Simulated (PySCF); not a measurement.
C7H7N2 (doublet state).
Structure used (GFN2-xTB), in Å, numbered top down from 1:
```
atom  x, y, z in Å
N1    -2.5811   -1.4508   -0.5650
C2    -1.5793   -0.6545   -0.3085
C3    -1.8630    0.7350   -0.1102
C4    -0.8567    1.6244    0.1608
C5     0.4650    1.1970    0.2478
C6     0.7947   -0.1550    0.0583
C7     2.1857   -0.6295    0.1436
N8     3.2279    0.0000    0.4562
C9    -0.2094   -1.0607   -0.2141
H10   -2.3087   -2.4239   -0.6909
H11   -2.8934    1.0431   -0.1825
H12   -1.0840    2.6697    0.3110
H13    1.2434    1.9169    0.4569
H14    2.3247   -1.6820   -0.0942
H15    3.0979    0.9853    0.6829
H16    0.0288   -2.1061   -0.3636
```

The hyperfine couplings belong to this conformer and change with its torsions.

The species is `[H]/N=C\c1cc([NH])ccc1` [radical].

Computed with UKS B3LYP, pcH-1 on C H N, non-relativistic, mean-field spin-orbit, GIAO (PySCF). One conformer (not necessarily the lowest) at the GFN2-xTB geometry, without solvent, vibrations or thermal averaging. A GFN2-xTB geometry isn't a minimum of the functional, and hyperfine couplings can be far from their values at a DFT geometry. No stability test was run, so a lower SCF solution isn't excluded. ⟨S²⟩ is 0.792 where a pure state has 0.75.

Question: The isotropic 14N couplings are +19.7, -1.4 MHz. Assign them to N1; N8.

Answer: 
```csv
site,a_iso (MHz),ρ(0) (bohr⁻³),position,distance from N1 (Å),spin population,largest |T| (MHz)
N1,+19.7,+0.0608,largest spin population,0.00,+0.59,53.5
N8,-1.4,-0.0045,3 bonds from C5,6.07,-0.04,3.8
```

ρ(0) is the spin density at the nucleus and T the dipolar tensor. The Mulliken spin populations are largest on N1 (+0.59), C5 (+0.36), C3 (+0.31) and C9 (+0.30). Four atoms exceed +0.15. The positive populations add up to 1.59 and the negative ones to -0.59, together 2S = 1. Main spin sites, with 60 % or more of the largest population: N1, C5; positions count bonds from the nearest.

The spin density at the nucleus, in bohr⁻³, is negative for C2 (-0.0370), C4 (-0.0230) and C6 (-0.0223), for instance. A restricted open-shell determinant has no negative spin density anywhere; here it arises because α and β orbitals differ (spin polarisation).

The SMILES `[H]/N=C\c1cccc([NH])c1` draws the unpaired electron on N1, whose computed spin population is only +0.59.

Time and hardware: the PySCF run behind this (16 atoms in its input) took 75 s on one thread of Arm Neoverse V2, with a peak memory of 0.96 GiB. The host was shared with other jobs.
